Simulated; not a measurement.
All-electron atom: Po I in [Xe] 4f14 5d9 6s2 6p4 7s1 (not the ground configuration).

Method: scalar-relativistic Kohn-Sham, r2SCAN, spin-unpolarised, spherical densities, finite nucleus; meta-GGA in the generalised Kohn-Sham scheme; Fermi nuclear charge, rms radius 5.5628 fm; computed with a radial shooting solver on a logarithmic mesh with Libxc functionals.

Energy parts (Ry):
total: -44373.3985
kinetic: 50476.7024
electron-nucleus: -110959.8620
Hartree: 16915.2921
exchange-correlation: -805.5311

Orbitals (lengths in bohr, moments of r in powers of bohr):
| orbital | occ. | eigenvalue (Ry) | <r^4> |
|---|---|---|---|
| 1s | 2 | -6859.931 | 3.139e-07 |
| 2s | 2 | -1241.123 | 0.00004481 |
| 2p | 6 | -1058.915 | 0.00003782 |
| 3s | 2 | -302.7528 | 0.001596 |
| 3p | 6 | -250.6634 | 0.001804 |
| 3d | 10 | -198.9700 | 0.001389 |
| 4s | 2 | -71.56665 | 0.03424 |
| 4p | 6 | -54.43184 | 0.04613 |
| 4d | 10 | -34.97549 | 0.06116 |
| 4f | 14 | -13.65627 | 0.09119 |
| 5s | 2 | -13.60913 | 0.7665 |
| 5p | 6 | -8.70817 | 1.310 |
| 5d | 9 | -3.14812 | 3.761 |
| 6s | 2 | -1.69888 | 28.89 |
| 6p | 4 | -0.73286 | 86.90 |
| 7s | 1 | -0.14554 | 2967 |

The highest occupied level is 7s at -1.980 eV. The electron density at the nucleus is 3.487e+06 e/bohr^3 (large components only). Summed over all electrons, <r^2> = 110.0 bohr^2, which gives a Langevin (diamagnetic) susceptibility term of -87.1 x 10^-6 cm^3/mol.

The calculation behind this needed 0.14 s on one thread (processor not recorded).
